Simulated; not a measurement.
Q: The table gives one normalised radial function P(r) = r R(r) (large component) of Bk46+ in [Kr] 4d10 4f5 (r in bohr). Method: Dirac Kohn-Sham, BLYP, spin-unpolarised, spherical densities, finite nucleus; open shells fill j = l - 1/2 first; Fermi nuclear charge, rms radius 5.82 fm (estimated from 0.836 A^(1/3) + 0.57 fm); computed with a radial shooting solver on a logarithmic mesh with Libxc functionals.

r          P
0.001351  0.0000
0.001717  0.0000
0.002183  0.0000
0.002775  0.0000
0.003528  0.0000
0.004485  0.0000
0.005701  0.0001
0.007247  0.0002
0.009213  0.0006
0.01171   0.0013
0.01489   0.0029
0.01893   0.0066
0.02406   0.0146
0.03059   0.0317
0.03889   0.0668
0.04943   0.1350
0.06284   0.2596
0.07989   0.4695
0.1016    0.7870
0.1291    1.2027
0.1641    1.6432
0.2086    1.9616
0.2652    1.9896
0.3372    1.6541
0.4286    1.0764
0.5449    0.5142
0.6927    0.1656
0.8806    0.0327

Which n and l does it have? It may be an empty orbital.

A: n = 4, l = 3: the number of nodes gives n - l - 1 = 0, the rise at small r points to l (for j = l - 1/2 the large component starts outside the nucleus as r^gamma with gamma = sqrt(l^2 - (Z/c)^2) = 2.92 and the r^(l+1) term takes over further out; the orbital of l - 1 with the same j starts with the same power, but with a larger coefficient, and does not steepen), and the extent must fit the shell. The curve is that of 4f5/2; the two j differ most near the nucleus, where j = l - 1/2 has the larger amplitude, and in heavy atoms j = l - 1/2 is also the more compact. 4f5/2: eigenvalue -2318.6 eV, 0 radial nodes, <r> = 0.281 bohr, 90 % of the charge inside 0.420 bohr.

Cost: the calculation behind this took 0.11 s of wall time on one thread (processor not recorded).
